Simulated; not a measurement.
The fermium ion Fm30+, 70 electrons, occupied as [Xe] 4f14 5d2. All-electron calculation, Dirac Kohn-Sham, PBE, spin-unpolarised, spherical densities, point nucleus; open shells are shared between the two j in proportion to 2j + 1. Program: a radial shooting solver on a logarithmic mesh with Libxc functionals.

Radial electron density D(r) = 4 pi r^2 rho(r):

```
   r/bohr * D(r) (the largest magnitude, 197, reaches the edge; | marks zero)
 0.001308 |             *
 0.001717 |                  *
 0.002272 |                        *
 0.002982 |                              *
 0.003914 |                                     *
 0.005179 |                                          *
 0.006798 |                                             *
 0.008923 |                                            *
  0.01181 |                                         *
   0.0155 |                                       *
  0.02034 |                                         *
  0.02691 |                                                *
  0.03533 |                                                      *
  0.04637 |                                                   *
  0.06135 |                                            *
  0.08053 |                                               *
   0.1057 |                                                     *
   0.1399 |                                            *
   0.1836 |                                  *
    0.241 |                                      *
   0.3163 |                                *
   0.4185 |                *
   0.5493 |         *
    0.721 |    *
    0.954 |*
    1.252 *
    1.644 *
```

D(r) has 4 maxima, at r = 0.00742, 0.0371, 0.105, 0.255 bohr, and minima at 0.0160, 0.0654, 0.185 bohr, inside which lie 2.13, 10.77, 30.28 electrons.

Timing: the run behind this took 0.19 s (wall time) on one thread (processor not recorded).
